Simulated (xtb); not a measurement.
xtb input (GFN2-xTB):

```bash
xtb mol.xyz --gfn 2 --ohess tight --chrg 0 --uhf 2
```
mol.xyz:
```
3

W      0.27850247    -0.28304418     0.29102514
O      1.03122145     0.32375280    -1.09396777
O     -1.36181632    -0.10850357     0.79562051
```

Output:

```
           -------------------------------------------------
          |                Calculation Setup                |
           -------------------------------------------------

           -------------------------------------------------
          |                 G F N 2 - x T B                 |
           -------------------------------------------------

        Reference                      10.1021/acs.jctc.8b01176
      * Hamiltonian:
        H0-scaling (s, p, d)           1.850000    2.230000    2.230000
        zeta-weighting                 0.500000
      * Dispersion:
        s8                             2.700000
        a1                             0.520000
        a2                             5.000000
        s9                             5.000000
      * Repulsion:
        kExp                           1.500000    1.000000
        rExp                           1.000000
      * Coulomb:
        alpha                          2.000000
        third order                    shell-resolved
        anisotropic                    true
        a3                             3.000000
        a5                             4.000000
        cn-shift                       1.200000
        cn-exp                         4.000000
        max-rad                        5.000000

          ...................................................
          :                      SETUP                      :
          :.................................................:
          :  # basis functions                  18          :
          :  # atomic orbitals                  17          :
          :  # shells                            7          :
          :  # electrons                        18          :
          :  max. iterations                   250          :
          :  Hamiltonian                  GFN2-xTB          :
          :  restarted?                      false          :
          :  GBSA solvation                  false          :
          :  PC potential                    false          :
          :  electronic temp.          300.0000000     K    :
          :  accuracy                    1.0000000          :
          :  -> integral cutoff          0.2500000E+02      :
          :  -> integral neglect         0.1000000E-07      :
          :  -> SCF convergence          0.1000000E-05 Eh   :
          :  -> wf. convergence          0.1000000E-03 e    :
          :  Broyden damping             0.4000000          :
          :  net charge                          0          :
          :  unpaired electrons                  2          :
          ...................................................

 iter      E             dE          RMSdq      gap      omega  full diag
   1      5.8114644  0.581146E+01  0.487E+01    0.51       0.0  T
   2     -5.9382913 -0.117498E+02  0.368E+01    0.38       1.0  T
   3     -7.0365514 -0.109826E+01  0.531E+01    1.41       1.0  T
   4     -7.6276022 -0.591051E+00  0.348E+01    0.23       1.0  T
   5     -7.8478006 -0.220198E+00  0.258E+01    0.08       1.0  T
   6     -7.7959351  0.518655E-01  0.366E+01    0.18       1.0  T
[...]
 q only:        0.658      -0.603       0.692
   full:        0.769      -0.705       0.809       3.356
molecular quadrupole (traceless):
                xx          xy          yy          xz          yz          zz
 q only:       -2.894      -1.410       3.342       5.266       0.622      -0.448
  q+dip:       -2.769      -1.597       3.164       5.301       0.323      -0.396
   full:       -2.793      -1.551       3.200       5.277       0.389      -0.407

           -------------------------------------------------
          |                Geometry Summary                 |
           -------------------------------------------------

      molecular mass/u    :      215.8405874
   center of mass at/Å    :        0.2019936      -0.2235737       0.2283658
  moments of inertia/u·Å² :        0.1437829E+02   0.7652810E+02   0.9090638E+02
rotational constants/cm⁻¹ :        0.1172437E+01   0.2202803E+00   0.1854395E+00

 * 2 selected distances

     #   Z          #   Z                                           value/Å
     1  74 W        2   8 O                                       1.7087050 (max)
     1  74 W        3   8 O                                       1.7083934 (min)

 * 1 distinct bonds (by element types)

   Z      Z             #   av. dist./Å        max./Å        min./Å
   8 O   74 W           2     1.7085492     1.7087050     1.7083934

           -------------------------------------------------
          |               Frequency Printout                |
           -------------------------------------------------
 projected vibrational frequencies (cm⁻¹)
eigval :       -0.00    -0.00     0.00     0.00     0.00     0.00
eigval :      168.22   751.59   766.92
 reduced masses (amu)
   1: 33.13   2:165.95   3: 55.92   4:158.60   5:112.97   6: 27.13   7: 36.56   8: 36.93
   9: 20.34
 IR intensities (km·mol⁻¹)
   1:  5.48   2:  0.30   3: 18.88   4:  1.39   5:  6.94   6:  5.35   7: 48.82   8:  1.11
   9:  4.59
 Raman intensities (Ä⁴*amu⁻¹)
   1:  0.00   2:  0.00   3:  0.00   4:  0.00   5:  0.00   6:  0.00   7:  0.00   8:  0.00
   9:  0.00
 output can be read by thermo (or use thermo option).
 writing <g98.out> molden fake output.
 recommended (thermochemical) frequency scaling factor: 1.0
           -------------------------------------------------
          |             Thermodynamic Functions             |
           -------------------------------------------------

c2v symmetry found (for desy threshold:  0.10E+00) used in thermo

          ...................................................
          :                      SETUP                      :
          :.................................................:
          :  # frequencies                           3      :
          :  # imaginary freq.                       0      :
          :  linear?                             false      :
          :  only rotor calc.                    false      :
          :  symmetry                              c2v      :
          :  rotational number                       2      :
          :  scaling factor                  1.0000000      :
          :  rotor cutoff                   50.0000000 cm⁻¹ :
          :  imag. cutoff                  -20.0000000 cm⁻¹ :
          :.................................................:

    mode    ω/cm⁻¹     T·S(HO)/kcal·mol⁻¹    T·S(FR)/kcal·mol⁻¹   T·S(vib)
   ------------------------------------------------------------------------
Note: The following floating-point exceptions are signalling: IEEE_UNDERFLOW_FLAG IEEE_DENORMAL
normal termination of xtb
       1    168.22    -0.73204 ( 99.23%)    -0.69665 (  0.77%)    -0.73177
   ------------------------------------------------------------------------

   temp. (K)  partition function   enthalpy   heat capacity  entropy
                                   cal/mol     cal/K/mol   cal/K/mol   J/K/mol
 298.15  VIB   1.89                  498.453      3.315      2.941
         ROT  0.121E+05              888.752      2.981     21.660
         INT  0.229E+05             1387.205      6.296     24.601
         TR   0.307E+28             1481.254      4.968     41.992
         TOT                        2868.4588    11.2645    66.5930   278.6251

       T/K    H(0)-H(T)+PV         H(T)/Eh          T*S/Eh         G(T)/Eh
   ------------------------------------------------------------------------
    298.15    0.457118E-02    0.841383E-02    0.316405E-01   -0.232266E-01
   ------------------------------------------------------------------------

         :::::::::::::::::::::::::::::::::::::::::::::::::::::
         ::                  THERMODYNAMIC                  ::
         :::::::::::::::::::::::::::::::::::::::::::::::::::::
         :: total free energy         -10.428210828698 Eh   ::
         ::.................................................::
         :: total energy              -10.404984182407 Eh   ::
         :: zero point energy           0.003842652099 Eh   ::
         :: G(RRHO) w/o ZPVE           -0.027069298391 Eh   ::
         :: G(RRHO) contrib.           -0.023226646291 Eh   ::
         :::::::::::::::::::::::::::::::::::::::::::::::::::::

optimized geometry written to: xtbopt.xyz

           -------------------------------------------------
          | TOTAL ENERGY              -10.404984182407 Eh   |
          | TOTAL ENTHALPY            -10.396570350200 Eh   |
          | TOTAL FREE ENERGY         -10.428210828698 Eh   |
          | GRADIENT NORM               0.000260247610 Eh/α |
          | HOMO-LUMO GAP               0.113130278565 eV   |
           -------------------------------------------------

------------------------------------------------------------------------
------------------------------------------------------------------------
 total:
 SCF:
 ANC optimizer:
 analytical hessian:
```
